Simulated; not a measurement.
Cl+, configuration [Ne] 3s2 3p4.

Method: Dirac Kohn-Sham, HCTH/407, spin-unpolarised, spherical densities, finite nucleus; open shells fill j = l - 1/2 first; Fermi nuclear charge, rms radius 3.3654 fm; computed with a radial shooting solver on a logarithmic mesh with Libxc functionals.

Energy parts (eV):
| part | energy |
|---|---|
| total | -12548.964 |
| kinetic | 12609.890 |
| electron-nucleus | -29743.619 |
| Hartree | 5346.495 |
| exchange-correlation | -761.730 |

Orbitals (lengths in bohr, moments of r in powers of bohr; <r^-3> diverges for s and p1/2; r(90%) holds 90 % of the orbital's charge):
| orbital | occ. | eigenvalue (eV) | <r^-3> | r(90%) | <r> |
|---|---|---|---|---|---|
| 1s1/2 | 2 | -2762.512 | - | 0.163 | 0.09104 |
| 2s1/2 | 2 | -266.9940 | - | 0.692 | 0.4429 |
| 2p1/2 | 2 | -207.3494 | - | 0.670 | 0.4037 |
| 2p3/2 | 4 | -205.6449 | 101.8 | 0.673 | 0.4060 |
| 3s1/2 | 2 | -32.4182 | - | 2.23 | 1.486 |
| 3p1/2 | 2 | -19.8097 | - | 2.63 | 1.694 |
| 3p3/2 | 2 | -19.6683 | 8.521 | 2.64 | 1.701 |

The highest occupied level is 3p3/2 at -19.668 eV. The electron density at the nucleus is 3579 e/bohr^3. For comparison, the ionisation energy in NIST's Atomic Spectra Database is 23.814 eV (measured). In exact Kohn-Sham theory the highest level is minus the ionisation energy, but local and semilocal functionals leave it too shallow, through self-interaction and a potential that decays too fast; potentials with the right tail come closer. The density falls to 0.001 e/bohr^3 at r = 3.57 bohr.

Beside tabulated values, note that spin-unpolarised runs miss the spin-polarisation part of the exchange energy of open shells.

Run time: the calculation behind this took 0.08 s on one thread (processor not recorded).
